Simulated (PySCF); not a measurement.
Level of theory: B3LYP-D3(BJ)/def2-TZVP // TPSS-D3(BJ)/def2-SVP run with PySCF. Isolated molecules, 0 K electronic values unless said otherwise. One relaxed conformer stands for a flexible species; it need not be the lowest. B3LYP has the VWN-RPA correlation part, as in Gaussian. 

Reference species: [Zn(F)2] (neutral, multiplicity 1).

| Property | Result |
|---|---|
| HOMO–LUMO gap | 7.88 eV |
| mean distance from the central atom to its bonded neighbours | 1.736 Å |
| coordination number | 2 |
| charge on the central atom (meta-Löwdin) | 1.43 e |

Changed species: [Zn(F)(N(CH3)2)] (1 of 2 F replaced by N(CH3)2; the reference has 0 of 2 F replaced by N(CH3)2).

Predict the effect on the HOMO–LUMO gap, mean distance from the central atom to its bonded neighbours, coordination number and charge on the central atom (meta-Löwdin).

the HOMO–LUMO gap drops by 3.16 eV, to 4.72 eV; the mean distance from the central atom to its bonded neighbours rises by 0.044 Å, to 1.780 Å; the coordination number stays essentially unchanged; the charge on the central atom (meta-Löwdin) falls by 0.18 e, to 1.25 e.
